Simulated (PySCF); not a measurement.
Geometry:
```tsv
atom	x (Å)	y (Å)	z (Å)
Ti1	-0.997	0.013	-1.211
O2	-1.080	-0.007	1.046
C3	-1.962	-0.925	1.658
C4	-0.780	1.116	1.845
H5	-2.061	-1.778	0.979
H6	-2.949	-0.462	1.827
H7	-1.545	-1.265	2.620
H8	-1.696	1.685	2.080
H9	-0.302	0.790	2.785
H10	-0.101	1.754	1.272
F11	-0.641	0.022	-2.918
O12	1.230	0.009	-0.838
C13	2.009	0.927	-1.576
C14	1.941	-1.136	-0.423
H15	1.376	1.797	-1.779
H16	2.345	0.477	-2.526
H17	2.886	1.239	-0.985
H18	2.324	-1.697	-1.293
H19	2.787	-0.838	0.220
H20	1.244	-1.772	0.131
F21	-2.740	0.019	-1.202
F22	-0.685	1.745	-0.875
F23	-0.748	-1.725	-0.858
```

No relativistic terms, averaged over atoms made equivalent by symmetry, fast rotation or ring inversion, single conformer, isolated molecule. Shieldings: GIAO B3LYP/pcSseg-1 (pcSseg-2 on Ti); geometry from PBE0-D3(BJ)/def2-SVP; PySCF 2.14.

Scale: 13C, 1H against TMS; 49Ti vs TiCl4; 17O vs H2O; 19F vs CFCl3 (reference shieldings calculated alike).

| atoms | nucleus | count | δ (ppm) |
| --- | --- | --- | --- |
| C3/C4/C13/C14 | 13C | 4 | ? |
| F11/F21 | 19F | 2 | ? |
| H5/H6/H7/H8/H9/H10/H15/H16/H17/H18/H19/H20 | 1H | 12 | 3.62 |
| Ti1 | 49Ti | 1 | -1074 |
| F22/F23 | 19F | 2 | 233.5 |
| O2/O12 | 17O | 2 | 39.8 |

Task: Fill in the missing shifts.

Result: 
- C3/C4/C13/C14: 62.8 ppm, carbon bonded to O, 3 H
- F11/F21: 319.1 ppm, fluorine bonded to Ti

Shifts are as computed, not scaled to solution data. Of 1328 compounds with measured shifts, 309 miss one by over three times the rms of a fit or turn the order of signals round; such compounds aren't used in these exercises. Signals without a measured value on file couldn't be tested in this way. The averaged H atoms aren't alike in the static structure (σ from 27 to 28 ppm); the average presumes fast exchange among these sites. Unscaled 19F shifts against computed CFCl3 carry errors that often reach 10 to 50 ppm. Experimental scales use liquid or dissolved standards, which lie at an offset from isolated H2O (liquid H2O: subtract about 36 ppm).

Cost: the B3LYP/pcSseg-1 Ti:pcSseg-2 NMR shielding run behind this (23 atoms in its input) took 69 s of wall time on 2 threads of Intel Xeon Platinum 8259CL, with a peak memory of 2.4 GiB. The host was shared with other jobs.
